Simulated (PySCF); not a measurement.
Badger's rule along the third period: bonds to At

PBE0 in PySCF with def2-SVP on every atom (core potentials on At), for the lowest determinant that a PBE0 search found; no spin–orbit coupling. Badger's rule says that Re = d + c·k^(−1/3) for bonds between atoms of fixed rows.

```tsv
molecule	state (unpaired electrons)	Re (Å)	k (mdyn/Å)
AtCl	singlet (closed shell)	2.459	2.23
PAt	triplet (π ↑↑)	2.498	?
AlAt	singlet (closed shell)	2.644	?
MgAt	doublet (σ ↑)	2.703	?
NaAt	singlet (closed shell)	2.801	0.678
```

Problem. Fix c and d from AtCl and NaAt.

Solution. c = (2.801 − 2.459)/(0.678^(−1/3) − 2.23^(−1/3)) = 0.917, d = 2.459 − c·2.23^(−1/3) = 1.757 Å.

Problem. Predict k of the others and set the computed values beside them.

Solution. 

```json
{"molecule": "PAt", "k by the rule": "1.90", "k computed": "1.83", "difference (%)": "4"}
{"molecule": "AlAt", "k by the rule": "1.11", "k computed": "1.21", "difference (%)": "-9"}
{"molecule": "MgAt", "k by the rule": "0.911", "k computed": "0.989", "difference (%)": "-8"}
```

The rule misses by 7 % on average, well for two fitted constants.

These are scalar-relativistic numbers at best; spin–orbit coupling would shift them, the dissociation energy most. States were picked by a PBE0 search and need not be the measured ground states.
